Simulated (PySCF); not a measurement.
**First hyperpolarisability: `C=CB(C)C`, C₄H₉B**

Geometry:
```
atom   x (Å)   y (Å)   z (Å)
  C1   2.026  -0.697  -0.636
  C2   1.102  -0.641   0.325
  B3  -0.284   0.055   0.168
  C4  -0.752   0.686  -1.188
  C5  -1.231   0.127   1.416
  H6   2.983  -1.193  -0.495
  H7   1.862  -0.244  -1.609
  H8   1.347  -1.120   1.274
  H9   0.016   0.830  -1.949
 H10  -1.275   1.635  -1.031
 H11  -1.508   0.011  -1.613
 H12  -1.155  -0.743   2.075
 H13  -0.890   0.983   2.018
 H14  -2.281   0.314   1.181
```

Level of theory: PySCF 2.14.0, quadratic response CAM-B3LYP/def2-TZVPD first hyperpolarisability, Taylor convention, gas phase. Geometry: PBE0-D3(BJ)/def2-TZVP.

Task: What is the first hyperpolarisability, and how does it disperse?

Result: In au, Taylor convention; the vector part is βᵢ = ⅓ Σⱼ (βᵢⱼⱼ + βⱼᵢⱼ + βⱼⱼᵢ); β∥ is 3/5 of the vector part along the dipole, the dipole points from − to +:
| process | λ (nm) | β vector norm | β∥ | β HRS | depolarisation ratio |
| --- | --- | --- | --- | --- | --- |
| static β(0;0,0) | ∞ | 117.6 | 68.2 | 56.7 | 3.39 |
| second harmonic β(−2ω;ω,ω) | 1907 | 126.2 | 73.2 | 60.5 | 3.42 |
| Pockels β(−ω;ω,0) | 1907 | 120.4 | 69.9 | – | – |
| second harmonic β(−2ω;ω,ω) | 1064 | 148.7 | 86.3 | 70.5 | 3.48 |
| Pockels β(−ω;ω,0) | 1064 | 126.8 | 73.6 | – | – |

Task: Which lowest excitations, dipole and polarisabilities go with it?

Result: S1 5.63 eV (f = 0.001); S2 5.92 eV (f = 0.000); S3 6.29 eV (f = 0.355); dipole 0.36 D; isotropic α 65.5 au static, 65.7 au at 1907 nm, 66.2 au at 1064 nm, 66.4 au at 953.5 nm, 68.4 au at 532 nm.

Timing: the PySCF run behind this (14 atoms in its input) took 19 s of wall time on one thread of AMD EPYC 9R45, with a peak memory of 0.93 GiB. The host was shared with other jobs.
